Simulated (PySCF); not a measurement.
# Heavy-atom effects in [InBrH3]-, [BrH3In]-

Geometry:
```json
{"atom": "In1", "x (Å)": "0.016", "y (Å)": "-0.019", "z (Å)": "-0.273"}
{"atom": "Br2", "x (Å)": "0.003", "y (Å)": "-0.056", "z (Å)": "2.394"}
{"atom": "H3", "x (Å)": "1.731", "y (Å)": "-0.038", "z (Å)": "-0.723"}
{"atom": "H4", "x (Å)": "-0.811", "y (Å)": "1.485", "z (Å)": "-0.715"}
{"atom": "H5", "x (Å)": "-0.863", "y (Å)": "-1.482", "z (Å)": "-0.745"}
```

Total charge -1.

[PySCF integrals, density fitting: GIAO shieldings; PBE0/pcJ-1 (dyall-v2z on Br, dyall-v2z on In), gas phase, finite nuclei, structure from PBE0-D3(BJ)/def2-SVP]

Equivalent atoms are averaged.

Isotropic shieldings, without relativity:
```tsv
atoms	σ (ppm)
In1	3045
Br2	3111
H3/H4/H5	27.21
```

Q: How do these values change with scalar relativity and with spin–orbit coupling?

A: 
```tsv
atoms	place against the nearest atom past Zn	scalar change	spin change	σ, full (ppm)
In1	itself	-7	+848	3886
Br2	itself	+11	+285	3407
H3/H4/H5	bonded	-0.44	-0.96	25.81
```

Scalar change: spin-free X2C less non-relativistic. Spin change: spin–orbit X2C less spin-free X2C; at a heavy nucleus it also holds the spin-dependent field terms, which shield all compounds of the element alike (a few ppm at F already). At H3/H4/H5 (bonded): deshielded by 0.96 ppm, so its chemical shift rises against a spin-free estimate.

Q: How much does spin–orbit coupling lower the total energy, and what happens to the HOMO–LUMO gap?

A: With screened-nuclear spin–orbit coupling the energy falls by 22.0 eV, nearly all of it in the cores of the heavy atoms; the gap goes from 6.91 to 6.79 eV.

Cost: 3 timed runs behind this (inputs of 5 atoms) needed 36 s to 2.2 min of wall time each, on one thread of Arm Neoverse V2. The hosts were shared with other jobs, which can slow a run.
